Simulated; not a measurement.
Calculated with an electronic-structure code (gas phase, PBE0-D4/def2-TZVP geometries, no zero-point term in ΔE). CBS: MP2 limit from def2 TZ/QZ plus the TZ coupled-cluster correction, frozen cores. This one scheme is used for every species. DFT in def2-TZVPP. For Ge outer-core shells are correlated without core-valence functions, which leaves a few kJ/mol of doubt a bond. Scalar relativity is left out up to krypton. One conformer a species, not always the lowest.

`N[SiH2][GeH2][NH2]` + `OCCO` → `[NH2][GeH2][CH2]O` + `N[SiH2]CO`  (formal exchange of groups at a Ge–Si bond)

```
             level  ΔE (kJ/mol)
            B2PLYP         17.7
               PBE         19.8
            r2SCAN         19.1
              PBE0         22.8
SCS-MP2/def2-TZVPP         16.9
    MP2/def2-QZVPP         12.8
     MP2/CBS(def2)         12.3
    CCSD/CBS(def2)         19.5
```

Task: What does CCSD(T)/CBS give? (An estimate is asked.)

Result: The calculation gave: +17.1 kJ/mol. The listed levels differ from it by 0.6, 2.7, 2.0, 5.7, -0.2, -4.3, -4.8, 2.4 kJ/mol.

Largest T1 diagnostic among the species: 0.011.

In def2-TZVPP, CCSD(T) changes the Hartree–Fock value by −14.8 kJ/mol (the triples alone add −2.4 kJ/mol) and MP2 changes it by −19.6 kJ/mol.

CCSD(T)/CBS has its own doubt, a few kJ/mol and more with outer-core shells, so smaller differences from it don't rank the levels.

Wall-clock times of runs on species here (10 to 12 atoms): PBE0-D4/def2-TZVPP single point (4 runs), 2.9 to 4.9 s each on 2 to 4 threads; CCSD(T)/def2-TZVPP single point (4 runs), 11 s to 7.9 min each on 2 to 4 threads, plus one NVIDIA H100 GPU for one of the runs. They ran on various AMD EPYC and Arm Neoverse processors. The hosts and some GPUs were shared with other jobs. The program was a development build.
